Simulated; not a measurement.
System: H3SiO, the saddle point of H + H2SiO → H2 + HSiO, charge 0, doublet.
wB97X-D3(BJ)/def2-SVP geometry:
```xyz
5

O      0.0881     0.9716    -0.6630
Si     0.0729    -0.3318     0.1372
H     -0.9622    -0.6759     1.2494
H     -1.8141    -1.0077     2.1849
H      1.0508    -1.4444    -0.0502
```
Charge 0, spin multiplicity 2.

Hartree-Fock and CCSD correlation energies in hartree. UHF or UKS for unpaired electrons; spin-orbit terms are left out. Correlated methods leave the cores frozen. No relativity.

```
basis        X       E(HF)  E(corr, CCSD)
-----------  -  ----------  -------------
cc-pV(T+d)Z  3  -365.46785       -0.38222
cc-pV(Q+d)Z  4  -365.47822       -0.40615
cc-pV(5+d)Z  5  -365.48073       withheld
```

Problem. Fit E(corr) = E∞ + A/X³ to X = 3 and 4, predict X = 5, and compare with the run.

Solution. A = (-0.38222 - (-0.40615))/(1/27 - 1/64) = 1.1176; E∞ = -0.40615 - A/64 = -0.42361; at X = 5, E∞ + A/125 = -0.41467. The run gave -0.41470, 0.03 mEh below the prediction. The same form on X = 4 and 5 gives E∞ = -0.42367, 0.06 mEh below the first estimate.
